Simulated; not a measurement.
C₃H₆NO, doublet (typed; the unrestricted solution is spin-contaminated), at a GFN2-xTB geometry; MP2/STO-3G.

Starting point, a job that works:

The input:
Input:
```yaml
crystal:
  periodic: [false, false, false]
  atoms:
    - {symbol: C, position_ang: [-0.57340588, -1.04248401, -0.84747629]}
    - {symbol: N, position_ang: [0.22580332, -0.27232099, -0.07484776]}
    - {symbol: C, position_ang: [1.57408486, -0.72022017, 0.18317111]}
    - {symbol: C, position_ang: [-0.22793319, 0.90634106, 0.45338122]}
    - {symbol: O, position_ang: [-1.34568634, 1.34977580, 0.28262936]}
    - {symbol: H, position_ang: [-0.19354223, -1.95873990, -1.24751590]}
    - {symbol: H, position_ang: [-1.57037703, -0.70052078, -1.03182152]}
    - {symbol: H, position_ang: [1.56102399, -1.68796428, 0.68836733]}
    - {symbol: H, position_ang: [2.08952465, 0.00057103, 0.81554840]}
    - {symbol: H, position_ang: [2.12384536, -0.82477924, -0.75424729]}
    - {symbol: H, position_ang: [0.53791799, 1.41765245, 1.05811220]}
basis:
  gaussian:
    orbitals: STO-3G
magnetization: {spin_polarized: true, initial_magnetization: 1}
correlation: {method: mp2}
```

It converges to -243.43948 Eh.

Edit:
```diff
     orbitals: STO-3G
+total_charge: 1
 magnetization: {spin_polarized: true, initial_magnetization: 1}
```

Problem. Predict the outcome of the edited job.

Solution. The charge was typed as 1. The program stops before any SCF cycle: `Error: a molecule whose nuclei and cores have a total charge of 39 cannot have a net charge of 1 together with 1 unpaired electrons`.

Edit:
```diff
-    - {symbol: H, position_ang: [2.08952465, 0.00057103, 0.81554840]}
+    - {symbol: H, position_ang: [1.72871680, -0.50398281, 0.37288430]}
```

Problem. Predict the outcome of the edited job.

Solution. Two atoms were placed far too close. The run ends without an error, but with the wrong result: -240.36548 Eh against -243.43948 Eh for the correct input (3.07 Eh).

Edit:
```diff
 magnetization: {spin_polarized: true, initial_magnetization: 1}
-correlation: {method: mp2}
+correlation: {method: mp2, frozen_orbitals: {"C": 0}}
```

Problem. Predict the outcome of the edited job.

Solution. frozen_orbitals names only one element. The program stops before any SCF cycle: `Error: "frozen_orbitals" has no count for N`.

Edit:
Input:
```diff
   atoms:
-    - {symbol: C, position_ang: [-0.57340588, -1.04248401, -0.84747629]}
-    - {symbol: N, position_ang: [0.22580332, -0.27232099, -0.07484776]}
-    - {symbol: C, position_ang: [1.57408486, -0.72022017, 0.18317111]}
-    - {symbol: C, position_ang: [-0.22793319, 0.90634106, 0.45338122]}
-    - {symbol: O, position_ang: [-1.34568634, 1.34977580, 0.28262936]}
-    - {symbol: H, position_ang: [-0.19354223, -1.95873990, -1.24751590]}
-    - {symbol: H, position_ang: [-1.57037703, -0.70052078, -1.03182152]}
-    - {symbol: H, position_ang: [1.56102399, -1.68796428, 0.68836733]}
-    - {symbol: H, position_ang: [2.08952465, 0.00057103, 0.81554840]}
-    - {symbol: H, position_ang: [2.12384536, -0.82477924, -0.75424729]}
-    - {symbol: H, position_ang: [0.53791799, 1.41765245, 1.05811220]}
+    - {symbol: C, position_ang: [-1.08358007, -1.97000927, -1.60149809]}
+    - {symbol: N, position_ang: [0.42670643, -0.51461209, -0.14144177]}
+    - {symbol: C, position_ang: [2.97458928, -1.36101887, 0.34614323]}
+    - {symbol: C, position_ang: [-0.43073130, 1.71273638, 0.85676634]}
+    - {symbol: O, position_ang: [-2.54297863, 2.55070659, 0.53409209]}
+    - {symbol: H, position_ang: [-0.36574181, -3.70148196, -2.35746339]}
+    - {symbol: H, position_ang: [-2.96758250, -1.32379242, -1.94986008]}
+    - {symbol: H, position_ang: [2.94990782, -3.18979020, 1.30082573]}
+    - {symbol: H, position_ang: [3.94862932, 0.00107909, 1.54116312]}
+    - {symbol: H, position_ang: [4.01348606, -1.55860688, -1.42532081]}
+    - {symbol: H, position_ang: [1.01651768, 2.67897487, 1.99954227]}
 basis:
```

Problem. What does the program do after this edit?

Solution. Coordinates in bohr were typed under position_ang. The run ends without an error, but with the wrong result: -241.98935 Eh against -243.43948 Eh for the correct input (910.0 kcal/mol). Signs: <S^2> 8.26 in place of 0.97.
